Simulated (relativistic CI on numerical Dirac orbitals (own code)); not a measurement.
Inner-shell lines of Fm89+

Calculated at this level of theory: Dirac-Coulomb-Breit CI, orbitals from a KLI potential per configuration, model QED (radiative potential, 1s self-energy scaled to tabulated hydrogen-like ionisation energies), unscaled Slater integrals (own radial code, finite nucleus).

Configurations in the expansion (outside the closed core 1s2 2s2): 2p6.3s, 2p5.3s2, 2p5.3s.3d, 2p5.3s.4s, 2p5.3s.3p, 2p6.3p, 2p5.3p.4s. Levels of other configurations are missing.

The table holds the strongest lines. The upper levels have an inner-shell vacancy. Auger decay, open to those above the ionisation limit, is not computed, and radiative decays to configurations outside the model are missing too. Absolute energies can be off by a few tenths of a per cent, so close lines can change order. LS names give the leading component, which can be well under half, for lower levels too. Brackets number the levels in order of energy.

```tsv
λ (Å)	Upper	Lower	A (s⁻¹)	gA (s⁻¹)
0.8309	2p5.3s.3p 4P_3/2 [5]	2p6.3p 2P°_1/2 [2]	1.35e+14	5.42e+14
0.830045	2p5.3s.3p 2P_3/2 [10]	2p6.3p 2P°_3/2 [3]	3.88e+14	1.55e+15
0.829461	2p5.3s.3p 4P_5/2 [11]	2p6.3p 2P°_3/2 [3]	3.12e+14	1.87e+15
0.82914	2p5.3s.3p 2D_3/2 [7]	2p6.3p 2P°_1/2 [2]	5.68e+14	2.27e+15
0.828871	2p5.3s.3p 2P_1/2 [8]	2p6.3p 2P°_1/2 [2]	7.07e+14	1.41e+15
0.828516	2p5.3s.3p 2P_1/2 [12]	2p6.3p 2P°_3/2 [3]	5.89e+14	1.18e+15
0.827712	2p5.3s2 2P°_3/2 [4]	2p6.3s 2S_1/2 [1]	5.61e+14	2.24e+15
0.827059	2p5.3s.3p 2D_5/2 [13]	2p6.3p 2P°_3/2 [3]	3.93e+14	2.36e+15
0.826355	2p5.3s.3p 2P_3/2 [14]	2p6.3p 2P°_3/2 [3]	3.22e+14	1.29e+15
0.82292	2p5.3s.3p 2S_1/2 [15]	2p6.3p 2P°_3/2 [3]	1.62e+14	3.23e+14
0.724006	2p5.3s.3d 4P°_1/2 [16]	2p6.3s 2S_1/2 [1]	1.43e+14	2.86e+14
0.723447	2p5.3s.3d 4P°_3/2 [18]	2p6.3s 2S_1/2 [1]	4.83e+14	1.93e+15
0.722744	2p5.3s.3d 2P°_1/2 [20]	2p6.3s 2S_1/2 [1]	6.83e+14	1.37e+15
0.722387	2p5.3s.3d 2D°_3/2 [22]	2p6.3s 2S_1/2 [1]	1.29e+14	5.16e+14
0.706898	2p5.3s.3d 2P°_3/2 [29]	2p6.3s 2S_1/2 [1]	9.98e+15	3.99e+16
0.706522	2p5.3s.3d 2P°_1/2 [30]	2p6.3s 2S_1/2 [1]	9.80e+15	1.96e+16
0.593797	2p5.3s.3p 4D_3/2 [33]	2p6.3p 2P°_1/2 [2]	1.83e+14	7.31e+14
0.59379	2p5.3s.3p 4P_3/2 [43]	2p6.3p 2P°_3/2 [3]	6.63e+13	2.65e+14
0.593778	2p5.3s.3p 2D_5/2 [44]	2p6.3p 2P°_3/2 [3]	1.83e+14	1.10e+15
0.592606	2p5.3s2 2P°_1/2 [31]	2p6.3s 2S_1/2 [1]	2.86e+14	5.72e+14
0.592164	2p5.3s.3p 2D_3/2 [45]	2p6.3p 2P°_3/2 [3]	1.18e+14	4.72e+14
0.592121	2p5.3s.3p 2P_1/2 [46]	2p6.3p 2P°_3/2 [3]	1.77e+14	3.55e+14
0.59137	2p5.3s.3p 4P_1/2 [34]	2p6.3p 2P°_1/2 [2]	1.48e+14	2.96e+14
0.56477	2p5.3p.4s 2D_3/2 [41]	2p6.3p 2P°_1/2 [2]	2.35e+14	9.39e+14
0.564735	2p5.3p.4s 2P_1/2 [42]	2p6.3p 2P°_1/2 [2]	2.58e+14	5.15e+14
0.564491	2p5.3s.4s 2P°_3/2 [36]	2p6.3s 2S_1/2 [1]	1.99e+14	7.95e+14
0.564412	2p5.3p.4s 2P_3/2 [56]	2p6.3p 2P°_3/2 [3]	7.17e+13	2.87e+14
0.564307	2p5.3p.4s 2P_1/2 [57]	2p6.3p 2P°_3/2 [3]	1.63e+14	3.26e+14
0.564291	2p5.3s.4s 2P°_1/2 [37]	2p6.3s 2S_1/2 [1]	2.46e+14	4.93e+14
0.564287	2p5.3p.4s 2D_5/2 [58]	2p6.3p 2P°_3/2 [3]	2.31e+14	1.38e+15
0.563778	2p5.3p.4s 2P_3/2 [60]	2p6.3p 2P°_3/2 [3]	1.85e+14	7.39e+14
0.536502	2p5.3s.3d 4D°_1/2 [49]	2p6.3s 2S_1/2 [1]	6.77e+15	1.35e+16
0.536273	2p5.3s.3d 2P°_3/2 [50]	2p6.3s 2S_1/2 [1]	6.75e+15	2.70e+16
0.444553	2p5.3p.4s 4D_3/2 [66]	2p6.3p 2P°_1/2 [2]	7.24e+13	2.90e+14
0.444009	2p5.3p.4s 2D_5/2 [68]	2p6.3p 2P°_3/2 [3]	7.19e+13	4.31e+14
```

Run time: the run behind this took 0.44 s (wall time) on one thread (processor not recorded).
